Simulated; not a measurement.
Rn66+, configuration [Ar] 3d2 (the NIST ground configuration). All-electron calculation, Dirac Kohn-Sham, LB94 model potential, spin-unpolarised, spherical densities, finite nucleus; open shells fill j = l - 1/2 first; Fermi nuclear charge, rms radius 5.6915 fm. Program: a radial shooting solver on a logarithmic mesh with Libxc functionals.

Unscreened Slater integrals over Kohn-Sham orbitals (cm^-1). Large and small components are both included. Empty in this configuration: 3d5/2.

| integral | value |
|---|---|
| F0(3d3/2,3d3/2) | 1463800 |
| F2(3d3/2,3d3/2) | 750330 |
| F0(3d3/2,3p3/2) | 1322900 |
| F2(3d3/2,3p3/2) | 617020 |
| G1(3d3/2,3p3/2) | 618470 |
| G3(3d3/2,3p3/2) | 419710 |
| F0(3d3/2,3p1/2) | 1399000 |
| G1(3d3/2,3p1/2) | 746790 |
| F0(3d3/2,3s1/2) | 1345200 |
| G2(3d3/2,3s1/2) | 521520 |
| F0(3d3/2,3d5/2) | 1440000 |
| F2(3d3/2,3d5/2) | 742050 |
| G2(3d3/2,3d5/2) | 721200 |
| G4(3d3/2,3d5/2) | 466860 |
| F0(3p3/2,3p3/2) | 1242400 |
| F2(3p3/2,3p3/2) | 615360 |
| F0(3p3/2,3p1/2) | 1300100 |
| G2(3p3/2,3p1/2) | 611280 |
| F0(3p3/2,3s1/2) | 1258100 |
| G1(3p3/2,3s1/2) | 810600 |
| F0(3p3/2,3d5/2) | 1305800 |
| F2(3p3/2,3d5/2) | 620540 |
| G1(3p3/2,3d5/2) | 636290 |
| G3(3p3/2,3d5/2) | 432120 |
| F0(3p1/2,3p1/2) | 1371200 |
| F0(3p1/2,3s1/2) | 1318800 |
| G1(3p1/2,3s1/2) | 808540 |
| F0(3p1/2,3d5/2) | 1378400 |
| G3(3p1/2,3d5/2) | 488270 |
| F0(3s1/2,3s1/2) | 1277700 |
| F0(3s1/2,3d5/2) | 1327600 |
| G2(3s1/2,3d5/2) | 532110 |
| F0(3d5/2,3d5/2) | 1417900 |
| F2(3d5/2,3d5/2) | 735650 |
| F4(3d5/2,3d5/2) | 476540 |

Cost: the calculation behind this took 0.12 s of wall time on one thread (processor not recorded).
